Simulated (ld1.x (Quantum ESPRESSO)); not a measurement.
Building the PAW potential for Ne (Z = 10) (PBE, scalar-relativistic).

The input file (ld1.x (Quantum ESPRESSO) 7.5):

```
&input
   title='Ne', zed=10., rel=1, dft='PBE', iswitch=3,
   config='[He] 2s2 2p6',
   nld=2, rlderiv=1.60, eminld=-5.0, emaxld=5.0, deld=0.02
 /
 &inputp
   pseudotype=3, lpaw=.true., tm=.true., lloc=-1, rcloc=1.30,
   nlcc=.true., new_core_ps=.true.,
   which_augfun='PSQ', rmatch_augfun_nc=.true.,
   file_pseudopw='Ne.UPF', file_wfcaegen='ae.wfc', file_wfcncgen='nc.wfc', file_beta='beta', file_chi='chi', file_wfcusgen='us.wfc'
 /
4
2S  1  0   2.00   0.00  0.70  0.80  0.0
2S  1  0   0.00  -1.30  0.70  0.80  0.0
2P  2  1   6.00   0.00  1.35  1.45  0.0
2P  2  1   0.00   0.45  1.35  1.45  0.0
 &test
   configts(1)='2s2 2p6'
 /
```

Command:

```bash
ld1.x < Ne.in > Ne.out
```

Resulting log (shortened: banner, matrices, multipoles, cross overlaps and the repeated all-electron block are left out):

```
Program LD1 v.7.5
     --------------------------- All-electron run ----------------------------

     Ne
     scalar relativistic calculation

     atomic number is 10.00
     dft =PBE   lsd =0 sic =0 latt =0  beta=0.20 tr2=1.0E-14
     Exchange-correlation= PBE
                           (   1   4   3   4   0   0   0)
     mesh =1113 r(mesh) =  99.22747 a.u. xmin = -7.00 dx = 0.01250
     1 Ry =  13.60569312 eV, c = 137.03599908

     n l     nl                  e(Ry)          e(Ha)          e(eV)
     1 0     1S 1( 2.00)       -61.0630       -30.5315      -830.8043
     2 0     2S 1( 2.00)        -2.6757        -1.3379       -36.4051
     2 1     2P 1( 6.00)        -0.9800        -0.4900       -13.3342

     final scf error:  2.6E-15 reached in  30 iterations

     Etot =    -258.027612 Ry,    -129.013806 Ha,   -3510.644510 eV

     Ekin =     257.961006 Ry,     128.980503 Ha,    3509.738283 eV
     Encl =    -623.012868 Ry,    -311.506434 Ha,   -8476.521890 eV
     Eh   =     131.806734 Ry,      65.903367 Ha,    1793.321974 eV
     Exc  =     -24.782484 Ry,     -12.391242 Ha,    -337.182876 eV

     normalization and overlap integrals

     s(1S/1S) =  1.000000  <r> =   0.1579  <r2> =    0.0337  r(max) =   0.1025
     s(2S/2S) =  1.000000  <r> =   0.8970  <r2> =    0.9830  r(max) =   0.6770
     s(2P/2P) =  1.000000  <r> =   0.9815  <r2> =    1.2988  r(max) =   0.6203

     ------------------------ End of All-electron run ------------------------

     --------------------- Generating PAW atomic setup --------------------

      Generating local potential from pseudized AE potential:
      Matching radius rcloc =   1.3000

      Local pseudo, rcloc= 1.313 Estimated cut-off energy=    14.47 Ry

      Computing core charge for nlcc:

       r > 0.24 : true rho core
      Core charge pseudized with two Bessel functions
      Integrated core pseudo-charge :   1.51
      Wfc-us  2S rcutus= 0.796  Estimated cut-off energy=    72.41 Ry
      Wfc-us  2S rcutus= 0.796  Estimated cut-off energy=    75.46 Ry
      Wfc-us  2P rcutus= 1.451  Estimated cut-off energy=    38.04 Ry
      Wfc-us  2P rcutus= 1.451  Estimated cut-off energy=    63.19 Ry

     Required augmentation: PSQ   radius:    1.450000

     Q pseudized with Bessel functions
     Expected ecutrho=     395.2527 due to l1=  0   l2=  1

     Estimated PAW energy =  -82.026216 Ryd

     ------------------- End of pseudopotential generation -------------------

     Computing logarithmic derivative in   1.59390
     Computing logarithmic derivative in   1.59390
     Computing the partial wave expansion
     R is outside the sphere for l=    0 j= 0.00
     R is outside the sphere for l=    0 j= 0.00
     R is outside the sphere for l=    1 j= 0.00
     R is outside the sphere for l=    1 j= 0.00

     ---------------------- Testing the pseudopotential ----------------------

     Ne
     scalar relativistic calculation

     atomic number is 10.00   valence charge is  8.00
     dft = SLA  PW   PBX  PBC   lsd =0 sic =0 latt =0  beta=0.20 tr2=1.0E-14
     mesh =1113 r(mesh) =  99.22747 xmin = -7.00 dx = 0.01250

     n l     nl             e AE (Ry)        e PS (Ry)    De AE-PS (Ry)
     1 0     2S   1( 2.00)       -2.67573       -2.67573        0.00000
     2 1     2P   1( 6.00)       -0.98004       -0.98005        0.00000

     eps = 3.3E-17  iter =  4

     Etot =    -258.027612 Ry,    -129.013806 Ha,   -3510.644510 eV
     Etotps =   -82.026223 Ry,     -41.013112 Ha,   -1116.023621 eV

     Ekin =      72.697214 Ry,      36.348607 Ha,     989.095980 eV
     Encl =    -192.211740 Ry,     -96.105870 Ha,   -2615.173956 eV
     Ehrt =      62.270786 Ry,      31.135393 Ha,     847.237208 eV
     Ecxc =     -24.782483 Ry,     -12.391241 Ha,    -337.182853 eV
     (Ecc =      -6.833578 Ry,      -3.416789 Ha,     -92.975564 eV)

     ---------------------- End of pseudopotential test ----------------------
```

Generation and configuration tests took about 1.4 s on one core of a shared server CPU.
